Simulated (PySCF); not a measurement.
GaO, doublet, geometry from GFN2-xTB (such geometries of metal compounds can be far from the true shape).

Here is a job for PySCF.
```python
from pyscf import gto, scf, dft

mol = gto.M(
    atom='''
Ga   -0.00000000   -0.00000000   -0.33770072
O     0.00000000    0.00000000    1.30859028
''',
    basis='def2-svp',
    spin=1,
    verbose=4,
)

mf = dft.UKS(mol)
mf.xc = 'b3lyp5'
mf.kernel()
```

**Question.** What Mulliken (on the basis functions themselves) charges in atom order does B3LYP5/def2-SVP (PySCF) give?

**Answer.** Ga1 0.38, O2 -0.38

**Question.** Estimate the number of basis functions that B3LYP5/def2-SVP returns for this input.

**Answer.** 46

**Question.** What is the computed nuclear repulsion energy (B3LYP5/def2-SVP)?

**Answer.** 79.7161 Eh

**Question.** Estimate the dipole moment that B3LYP5/def2-SVP returns for this input.

**Answer.** 3.15 D

**Question.** What is the computed HOMO energy (B3LYP5/def2-SVP)?

**Answer.** -7.67 eV

**Question.** What total energy does B3LYP5/def2-SVP give?

**Answer.** -54412.2095 eV

These values belong to the state on which the SCF converged, which isn't shown to be the lowest.
